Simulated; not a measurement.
## One elementary step

Start structure (CH₁₆O₂Si₅, closed shell), relaxed at PBE0-D4/def2-TZVP:

```xyz
24
angstrom
Si -0.8673 1.0436 -2.8599
O -1.5844 0.7177 -1.4013
C -2.6282 1.5248 -0.8833
H -1.2316 -0.7058 -0.3518
O -0.9413 -1.3059 0.3557
Si 0.5555 -0.9593 0.9692
Si 2.2744 -2.0652 -0.1884
Si 1.0423 1.3374 0.8547
Si 0.6224 -1.6056 3.2180
H 0.2267 0.0575 -2.9930
H -1.8605 0.8930 -3.9564
H -0.3489 2.4361 -2.8700
H -2.2995 2.5624 -0.7695
H -2.9024 1.1343 0.0970
H -3.5066 1.4947 -1.5352
H 2.1651 -3.5455 -0.0707
H 3.5924 -1.6454 0.3664
H 2.2456 -1.7097 -1.6357
H 2.2507 1.6366 1.6724
H -0.0894 2.1579 1.3726
H 1.3197 1.7793 -0.5422
H 0.2960 -3.0489 3.3759
H -0.3306 -0.8108 4.0410
H 2.0001 -1.3731 3.7346
```

The step: Si₄H₁₀O ([OH][Si]([SiH3])([SiH3])[SiH3]) + CH₆OSi ([CH3][O][SiH3]) → Si₅H₁₂O ([SiH3][O][Si]([SiH3])([SiH3])[SiH3]) + CH₄O ([CH3][OH]); bonds formed: Si1–O5, O2–H4; bonds broken: Si1–O2, H4–O5. Program: an electronic-structure code. Basis: def2-TZVPP and def2-QZVPP. Cores are frozen in the correlated methods. Extrapolation: Hartree–Fock as exp(−7.88 √X), correlation as X^−2.97. Energies below are by CCSD(T) at an estimated basis limit (MP2 extrapolated from triple and quadruple zeta, plus CCSD(T) − MP2 in triple zeta).

(1) What are the electronic barrier and the energy of the step, from the start structure to the end structure? (To be estimated.)

No T1 diagnostic of these runs exceeds 0.014.

## Answers

(1) Computed: Barrier 27.73 kcal/mol; step energy -0.46 kcal/mol (downhill); reverse barrier, their difference, 28.19 kcal/mol. Barrier and step energy count from the start structure, the reverse barrier from the end structure.

The saddle point: One imaginary mode of 763i cm⁻¹.
| pair | start (Å) | saddle (Å) | end (Å) |
| --- | --- | --- | --- |
| Si1–O5 | 3.98 | 1.98 | 1.65 |
| O2–H4 | 1.80 | 1.12 | 0.96 |
| Si1–O2 | 1.66 | 1.81 | 3.29 |
| H4–O5 | 0.97 | 1.29 | 2.06 |

Zero-point energy (harmonic, PBE0-D4): ZPE is 99.29 kcal/mol at the start and 97.41 kcal/mol at the saddle, so the barrier goes from 27.73 to 25.86 kcal/mol.

Labels in which every atom is bracketed show which atoms are joined, not bond orders.

For scale, one of the runs: CCSD(T)/def2-TZVPP, 527 basis functions, launched by `dft run in.yaml --threads 4 --pin off --events-out ev --progress --plain --max-ram 41984MiB --backend cuda --devices 0, --max-vram 37GiB`. Time: 45 s of wall clock on 4 CPU threads of an AMD EPYC 7R13 and a share of one NVIDIA H100; the host was shared. Peak host memory: 2.5 GiB.
